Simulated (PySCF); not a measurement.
In(IMe)H3, C5H11InN2.
Geometry (PBE0-D3(BJ)/def2-SVP, Å), atoms numbered from 1 in this order:
```
atom  x, y, z in Å
In1    0.0151   -0.0336   -2.5150
C2     0.0111    0.0118   -0.1946
N3    -0.1068    1.0751    0.6281
C4    -0.2376    2.4426    0.1662
C5    -0.0983    0.6866    1.9501
C6     0.0335   -0.6668    1.9520
N7     0.1003   -1.0519    0.6310
C8     0.2344   -2.4187    0.1688
H9    -1.2035    2.5889   -0.3360
H10   -0.1634    3.1189    1.0265
H11    0.5613    2.6741   -0.5495
H12   -0.1793    1.3933    2.7713
H13    0.0921   -1.3739    2.7749
H14    1.0265   -2.4773   -0.5886
H15    0.4957   -3.0612    1.0185
H16   -0.7042   -2.7665   -0.2842
H17    1.7349   -0.1149   -2.8444
H18   -0.7879    1.4774   -2.8895
H19   -0.8866   -1.5104   -2.8008
```

Computed at PBE0/pcSseg-1 (def2-TZVP on In) (PySCF, non-relativistic but for the core potentials past Kr), with Q(14N) = 0.02044 b: N3, 14N (I = 1): χzz = -2.436 MHz, η = 0.291.

Q: Find the zero-field quadrupole resonance frequencies of 14N at N3.

A: From ν± = (3/4)|χ|(1 ± η/3) and ν0 = |χ|η/2: ν+ 2.005 MHz, ν− 1.650 MHz, ν0 0.355 MHz (nitrogen bonded to 3 C).

In a crystal, neighbours and librations shift these lines. Isolated species at its PBE0-D3(BJ)/def2-SVP geometry (one conformer only). Atoms past krypton carry effective core potentials; spin–orbit coupling is left out. A larger basis could move these couplings by a tenth or more.

Timing: the PBE0/pcSseg-1 In:def2-TZVP NMR shielding run behind this (19 atoms in its input) took 47 s of wall time on one thread of Arm Neoverse V2, with a peak memory of 1.2 GiB. The host was shared with other jobs.
